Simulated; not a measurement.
C2H8BNS, SMILES `CBSCN`, charge 0, multiplicity 1.

Task: Give a relaxed structure at PBE0-D4/def2-TZVP. (Estimate.)

Result: Computed: 
Z-matrix (Å, degrees):
```
C
B 1 1.560
H 1 1.096 2 109.7
H 1 1.091 2 114.8 3 -122.3
H 1 1.096 2 109.7 3 115.2
S 2 1.769 1 121.3 3 122.2
H 2 1.202 1 121.1 3 -57.7
C 6 1.854 2 103.0 1 -178.4
N 8 1.425 6 116.9 2 73.8
H 8 1.089 6 106.6 2 -49.6
H 8 1.091 6 104.7 2 -164.3
H 9 1.012 8 111.1 6 -62.5
H 9 1.012 8 111.7 6 58.1
```
This is one stationary point; other conformers may exist.

Wall-clock time of a run on this molecule (13 atoms): PBE0-D4/def2-TZVP relaxation, 41 s. It ran on 4 threads of Arm Neoverse V2. The host was shared, so the time is rough. The program was a development build.
